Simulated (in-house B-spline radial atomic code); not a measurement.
Ra⁷⁺: [He] 2s1 2p6 3s2 3p6 3d10 4s2 4p6 4d10 4f14 5s2 5p6 5d10 6s2 6p2 (with a hole in an inner shell)

Level of theory: Dirac-Hartree-Fock, average of configuration, Fermi nucleus of rms radius 5.7211 fm; calculated with an all-electron radial atomic-structure program (B-spline basis).

Effective charges: Z_r = [3n² - l(l+1)]/(2<r>) from the radius, Z_e = n√(-2ε) from the energy, and Slater's rules. Values are occupation-weighted means over j. An effective charge above Z reflects the relativistic contraction of the inner shells.

```csv
shell,electrons,ε (eV),<r> (bohr),Z_r,Z_e,Slater
1s,2,-105140,0.01456,102.99,87.91,87.70
2s,1,-19753,0.0604,99.34,76.21,84.20
2p,6,-16924,0.05546,90.15,70.54,84.20
3s,2,-5070.7,0.1559,86.60,57.92,77.60
3p,6,-4266,0.1582,79.02,53.12,77.60
3d,10,-3409,0.1446,72.62,47.49,67.85
4s,2,-1363.6,0.3401,70.56,40.04,61.25
4p,6,-1089.6,0.3612,63.68,35.80,61.25
4d,10,-761.71,0.3764,55.79,29.93,49.85
4f,14,-415.48,0.3773,47.71,22.10,38.45
5s,2,-367.15,0.7241,51.79,25.97,31.35
5p,6,-279.68,0.805,45.34,22.67,31.35
5d,10,-170.3,0.9474,36.42,17.69,17.85
6s,2,-117.7,1.534,35.19,17.65,12.65
6p,2,-94.715,1.754,30.21,15.83,12.65
```

The least bound orbital is 6p3/2 at -91.79 eV, and it is also the most diffuse (<r> = 1.801 bohr). The part-filled 2s shell lies below the filled 6s shell in orbital energy.

Spin-orbit splittings of the orbital energies (j = l + 1/2 above j = l - 1/2 when positive): 2p 3110 eV, 3p 723.7 eV, 3d 151.8 eV, 4p 188.1 eV, 4d 35.96 eV, 4f 9.127 eV, 5p 42.28 eV, 5d 6.47 eV, 6p 8.787 eV.

For the 1s electron the small component carries 11.5 % of the norm, the zero-frequency Breit interaction raises the level by 425.7 eV, self-energy by 293.1 eV, and vacuum polarisation lowers it by 68.56 eV.

Run time: the run behind this took 2.2 s on one thread (processor not recorded).
